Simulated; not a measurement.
C2H3NSi, SMILES `[C-]#[N+][C][SiH3]` (excited singlet) (charge 0, multiplicity 1). This singlet is an excited state, 0.57 eV above the relaxed triplet at the level B3LYP/cc-pVTZ // PBE0-D3(BJ)/def2-TZVP.

Cartesian coordinates (Å):
SMILES: [C-]#[N+][C][SiH3]
```xyz
7

C      2.8555    -0.0316    -0.2199
N      1.7338    -0.3567     0.0729
C      0.5811    -0.7926     0.4345
Si    -0.9785     0.1604    -0.0161
H     -1.6086     0.4345     1.2993
H     -1.7824    -0.8294    -0.7754
H     -0.8010     1.4155    -0.7954
```
Charge 0, spin multiplicity 1.

The restricted HF start is unstable towards unrestricted orbitals.

Problem. Give the natural occupations of the active orbitals, the CASSCF energy and the corrected energy for frozen-core fic-MRCISD+Q@CASSCF(6e,6o)/cc-pVTZ // PBE0-D3(BJ)/def2-TZVP.

Solution. 
The natural occupations is 1.98, 1.97, 1.95, 0.05, 0.03, 0.02. The CASSCF energy comes out as -420.8548 Ha and the corrected energy comes out as -421.3841 Ha. The weight of the reference is 0.865.
